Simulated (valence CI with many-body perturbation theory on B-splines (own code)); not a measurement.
E1 line list for No⁷¹⁺

Level of theory: valence CI with perturbative core correlation (CI+MBPT): three valence electrons over a frozen Dirac-Fock core [Ar] 3d10, radial functions for each j: 11 s, 11 p, 9 d, 7 f, 5 g, 2 h, 1 i, with the one-electron correlation potential Σ1 (screened to all orders), the two-electron term Σ2, the three-electron term Σ3, Breit, model QED; selected single and double excitations, second order for the rest (own B-spline code, finite nucleus).

No measured spectrum was set against this ion. As an estimate, large intervals hold to a few tenths of a per cent, small ones and those within an open d or f shell to about a per cent.

Lines 1 to 50 of 280 in falling wavelength, among levels below 1881.7 eV, chosen from the strongest by gf and those to the six lowest levels. Wavelengths and rates use the calculated energies. Electric multipoles are in the length gauge, E1 and E2 with the static RPA response of the core. Weak lines are less certain than strong ones. Lines between different terms over intervals too small for the method are left out, as are lines whose strength nearly cancels. The highest levels of a list are the least certain.

Levels are named by their leading jj configuration (3d3/2^4 stands for four electrons in 3d with j = 3/2), which in mixed levels can hold well under half, so a name can repeat and another be missing. Letters in brackets count levels of one name in rising energy.

| λ vac (nm) | Upper | Lower | A (s⁻¹) | S (a.u.) |
| --- | --- | --- | --- | --- |
| 8.115 | (4p1/2 4p3/2 4d3/2) J=7/2 | (4s 4p3/2 4d3/2) J=5/2 [b] | 1.95e+10 | 4.12e-02 |
| 7.922 | (4s 4p1/2 4d3/2) J=5/2 | (4s^2 4d3/2) J=3/2 | 3.41e+10 | 5.02e-02 |
| 7.918 | (4s 4p1/2 4p3/2) J=3/2 [a] | (4s^2 4p3/2) J=3/2 | 6.97e+09 | 6.83e-03 |
| 7.652 | (4p1/2 4p3/2 4d5/2) J=9/2 | (4s 4p3/2 4d5/2) J=7/2 [b] | 1.80e+10 | 3.97e-02 |
| 7.476 | (4p1/2 4p3/2 4d5/2) J=7/2 [b] | (4s 4p3/2 4d5/2) J=5/2 [b] | 3.46e+10 | 5.71e-02 |
| 7.438 | (4p1/2 4p3/2^2) J=5/2 | (4s 4p3/2^2) J=3/2 | 2.99e+10 | 3.64e-02 |
| 7.422 | (4p1/2^2 4d3/2) J=3/2 | (4s 4p1/2 4d3/2) J=3/2 [b] | 3.25e+10 | 2.62e-02 |
| 7.365 | (4s 4p1/2 4f5/2) J=7/2 | (4s^2 4f5/2) J=5/2 | 5.21e+10 | 8.22e-02 |
| 7.315 | (4s 4p1/2 4d5/2) J=7/2 | (4s^2 4d5/2) J=5/2 | 4.79e+10 | 7.40e-02 |
| 7.263 | (4s 4p1/2 4p3/2) J=5/2 | (4s^2 4p3/2) J=3/2 | 4.20e+10 | 4.76e-02 |
| 7.244 | (4s 4p1/2 4f7/2) J=9/2 | (4s^2 4f7/2) J=7/2 | 6.38e+10 | 1.20e-01 |
| 7.238 | (4p1/2^2 4d3/2) J=3/2 | (4s 4p1/2 4d3/2) J=1/2 | 3.02e+10 | 2.26e-02 |
| 7.120 | (4p1/2 4p3/2 4d3/2) J=5/2 [a] | (4s 4p3/2 4d3/2) J=5/2 [a] | 3.21e+10 | 3.43e-02 |
| 7.116 | (4p1/2 4p3/2 4d3/2) J=5/2 [b] | (4s 4p3/2 4d3/2) J=5/2 [b] | 2.14e+10 | 2.28e-02 |
| 7.105 | (4p1/2 4p3/2 4d5/2) J=9/2 | (4s 4p3/2 4d5/2) J=7/2 [a] | 2.15e+10 | 3.81e-02 |
| 7.086 | (4s 4p1/2 4f7/2) J=7/2 [b] | (4s^2 4f7/2) J=7/2 | 4.96e+10 | 6.96e-02 |
| 7.079 | (4p1/2 4p3/2 4d3/2) J=5/2 [a] | (4s 4p3/2 4d3/2) J=3/2 [a] | 2.09e+10 | 2.19e-02 |
| 7.056 | (4s 4p1/2 4f5/2) J=5/2 [b] | (4s^2 4f5/2) J=5/2 | 4.87e+10 | 5.06e-02 |
| 7.025 | (4s 4p1/2 4f5/2) J=3/2 | (4s^2 4f5/2) J=5/2 | 5.96e+10 | 4.08e-02 |
| 7.017 | (4p1/2 4p3/2 4d5/2) J=3/2 [b] | (4s 4p3/2 4d5/2) J=3/2 [b] | 3.82e+10 | 2.60e-02 |
| 7.003 | (4s 4p1/2 4d3/2) J=1/2 | (4s^2 4d3/2) J=3/2 | 6.09e+10 | 2.07e-02 |
| 7.003 | (4p1/2 4p3/2 4d5/2) J=1/2 | (4s 4p3/2 4d5/2) J=3/2 [b] | 6.21e+10 | 2.10e-02 |
| 6.988 | (4s 4p1/2 4f7/2) J=5/2 | (4s^2 4f7/2) J=7/2 | 6.01e+10 | 6.07e-02 |
| 6.943 | (4p1/2^2 4p3/2) J=3/2 | (4s 4p1/2 4p3/2) J=3/2 [b] | 4.51e+10 | 2.98e-02 |
| 6.939 | (4s 4p1/2 4d5/2) J=5/2 [b] | (4s^2 4d5/2) J=5/2 | 4.77e+10 | 4.72e-02 |
| 6.935 | (4p1/2 4p3/2 4d3/2) J=7/2 | (4s 4p3/2 4d3/2) J=7/2 | 4.01e+10 | 5.28e-02 |
| 6.930 | (4p1/2 4p3/2 4d3/2) J=3/2 [a] | (4s 4p3/2 4d3/2) J=3/2 [a] | 3.63e+10 | 2.38e-02 |
| 6.902 | (4p1/2 4p3/2 4d5/2) J=5/2 [a] | (4s 4p3/2 4d5/2) J=3/2 [a] | 4.43e+10 | 4.31e-02 |
| 6.900 | (4s 4p1/2^2) J=1/2 | (4s^2 4p1/2) J=1/2 | 9.79e+10 | 3.18e-02 |
| 6.860 | (4p1/2^2 4d5/2) J=5/2 | (4s 4p1/2 4d5/2) J=3/2 | 4.92e+10 | 4.70e-02 |
| 6.848 | (4s 4p1/2 4d5/2) J=3/2 | (4s^2 4d5/2) J=5/2 | 6.27e+10 | 3.97e-02 |
| 6.839 | (4s 4p1/2 4d3/2) J=3/2 [b] | (4s^2 4d3/2) J=3/2 | 4.25e+10 | 2.68e-02 |
| 6.782 | (4p1/2 4p3/2 4d5/2) J=3/2 [b] | (4s 4p3/2 4d5/2) J=1/2 | 4.70e+10 | 2.89e-02 |
| 6.770 | (4p1/2^2 4d5/2) J=5/2 | (4s 4p1/2 4d5/2) J=5/2 [b] | 6.10e+10 | 5.61e-02 |
| 6.764 | (4p1/2 4p3/2 4d5/2) J=5/2 [b] | (4s 4p3/2 4d5/2) J=7/2 [b] | 3.39e+10 | 3.10e-02 |
| 6.758 | (4p1/2^2 4f5/2) J=5/2 | (4s 4p1/2 4f5/2) J=3/2 | 6.21e+10 | 5.67e-02 |
| 6.745 | (4p1/2 4p3/2 4d5/2) J=7/2 [b] | (4s 4p3/2 4d5/2) J=7/2 [b] | 1.62e+10 | 1.97e-02 |
| 6.729 | (4p1/2^2 4f5/2) J=5/2 | (4s 4p1/2 4f5/2) J=5/2 [b] | 7.36e+10 | 6.64e-02 |
| 6.728 | (4p1/2 4p3/2^2) J=1/2 | (4s 4p3/2^2) J=1/2 | 9.69e+10 | 2.91e-02 |
| 6.704 | (4p1/2 4p3/2 4d3/2) J=7/2 | (4s 4p3/2 4d3/2) J=5/2 [a] | 1.48e+10 | 1.76e-02 |
| 6.704 | (4p1/2^2 4f7/2) J=7/2 | (4s 4p1/2 4f7/2) J=5/2 | 8.57e+10 | 1.02e-01 |
| 6.616 | (4p1/2^2 4f7/2) J=7/2 | (4s 4p1/2 4f7/2) J=7/2 [b] | 8.53e+10 | 9.76e-02 |
| 6.612 | (4p1/2 4p3/2 4d5/2) J=3/2 [a] | (4s 4p3/2 4d5/2) J=5/2 [a] | 8.82e+10 | 5.03e-02 |
| 6.576 | (4s 4p1/2 4p3/2) J=3/2 [b] | (4s^2 4p3/2) J=3/2 | 6.47e+10 | 3.63e-02 |
| 6.537 | (4p1/2 4p3/2 4d5/2) J=5/2 [a] | (4s 4p3/2 4d5/2) J=5/2 [a] | 5.21e+10 | 4.31e-02 |
| 6.484 | (4p1/2^2 4f7/2) J=7/2 | (4s 4p1/2 4f7/2) J=9/2 | 1.23e+11 | 1.33e-01 |
| 6.479 | (4s 4p1/2 4p3/2) J=1/2 | (4s^2 4p3/2) J=3/2 | 7.24e+10 | 1.94e-02 |
| 6.470 | (4p1/2^2 4f5/2) J=5/2 | (4s 4p1/2 4f5/2) J=7/2 | 1.29e+11 | 1.04e-01 |
| 6.463 | (4p1/2^2 4d3/2) J=3/2 | (4s 4p1/2 4d3/2) J=5/2 | 1.40e+11 | 7.43e-02 |
| 6.447 | (4p1/2^2 4d5/2) J=5/2 | (4s 4p1/2 4d5/2) J=7/2 | 1.26e+11 | 1.00e-01 |

Cost: the run behind this took 2 min of wall time on one thread of Arm Neoverse V1. The host was shared with other jobs.
